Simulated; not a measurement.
All-electron atom: Bh in [Rn] 5f13 6d6 7s2 (not the ground configuration). All-electron calculation, Dirac Kohn-Sham, PBE, spin-unpolarised, spherical densities, point nucleus; open shells fill j = l - 1/2 first. Program: a radial shooting solver on a logarithmic mesh with Libxc functionals.

Normalised radial functions P(r) = r R(r) (large component), r in bohr:

```
   r/bohr * 6p1/2, o 5f5/2, + 6d3/2 (the largest magnitude, 1.22, reaches the edge; | marks zero, & curves that meet)
 0.001648                             &*
 0.001934                             &*
 0.002251                             &*
 0.002642                             & *
 0.003076                             & *
 0.003609                             & *
 0.004236                             & *
 0.004931                             &  *
 0.005787                             &  *
 0.006791                             &  *
 0.007905                             &   *
 0.009277                             &   *
   0.0108                             &    *
  0.01267                             &    *
  0.01487                             &    *
  0.01731                             o+   *
  0.02032                             o+   *
  0.02365                             o+   *
  0.02776                             o + *
  0.03257                             |o&
  0.03792                             *o +
   0.0445                           * |o +
  0.05222                         *   | o +
   0.0608                       *     |  o+
  0.07135                      *      |   &
  0.08306                      *      |   + o
  0.09747                        *    |  +    o
   0.1144                            *|+         o
   0.1332                            +|  *         o
   0.1563                          +  |      *       o
   0.1834                        +    |         *    o
   0.2135                        +    |        *    o
   0.2505                         +   |   *     o
   0.2916                          *+ |    o
   0.3422                   *      o  | +
   0.4016               *  o          |     +
   0.4676          o      *           |       +
   0.5487     o                  *    |       +
   0.6388  o                          |    &
   0.7496  o                          |+             *
   0.8797     o                  +    |                      *
    1.024          o        +         |                        *
    1.202              +o             |                      *
     1.41            +      o         |                 *
    1.642            +          o     |            *
    1.927             +           o   |       *
    2.243               +           o |   *
    2.632                  +         o| *
    3.089                     +       o*
    3.596                       +     &
     4.22                         +   &
    4.952                           + &
    5.765                            +&
    6.765                            +&
    7.876                             &
    9.242                             &
```

6p1/2: eigenvalue -68.474 eV, 4 radial nodes at r = 0.0394, 0.119, 0.274, 0.595 bohr, <r> = 1.13 bohr, 90 % of the charge inside 1.62 bohr. 5f5/2: eigenvalue -42.683 eV, 1 radial node at r = 0.324 bohr, <r> = 0.809 bohr, 90 % of the charge inside 1.24 bohr. 6d3/2: eigenvalue -6.070 eV, 3 radial nodes at r = 0.123, 0.317, 0.762 bohr, <r> = 2.02 bohr, 90 % of the charge inside 3.13 bohr.

Run time: the calculation behind this needed 0.32 s (wall time) on one thread (processor not recorded).
